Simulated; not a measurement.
Reaction (formal exchange of groups at the Si–C bond): `OC(O)(O)[SiH3]` + `CB(C)F` → `CB(F)[SiH3]` + `CC(O)(O)O`

Computed with an electronic-structure code on PBE0-D4/def2-TZVP structures; ΔE is electronic, products minus reactants. CCSD(T)/CBS adds triple-zeta CCSD(T) − MP2 to the extrapolated MP2 energy (def2 sets, frozen cores). Functionals use def2-TZVPP. B3LYP here is the variant with VWN-RPA as its local correlation; programs differ in this. One conformer a species, not always the lowest.

```csv
level,ΔE (kJ/mol),difference from CCSD(T)/CBS
PBE-D4,31.0,1.0
PBE0-D4,28.3,-1.7
ωB97X-V,28.7,-1.3
r2SCAN,31.9,1.9
PBE0,27.7,-2.3
B3LYP,34.2,4.2
MP2/def2-TZVPP,33.1,3.1
SCS-MP2/def2-QZVPP,32.4,2.4
HF/CBS(def2),27.3,-2.7
MP2/CBS(def2),35.4,5.4
CCSD(T)/CBS,30.0,0
```

Largest T1 diagnostic among the species: 0.013.

CCSD(T)/CBS has its own doubt, a few kJ/mol and more with outer-core shells, so smaller differences from it don't rank the levels.

Wall times of runs on species here: PBE0-D4/def2-TZVP vibrational analysis (2 runs), 57 s to 2.4 min each. They ran on 2 to 4 threads of Arm Neoverse V2 (where recorded). Some shared hosts; development build.
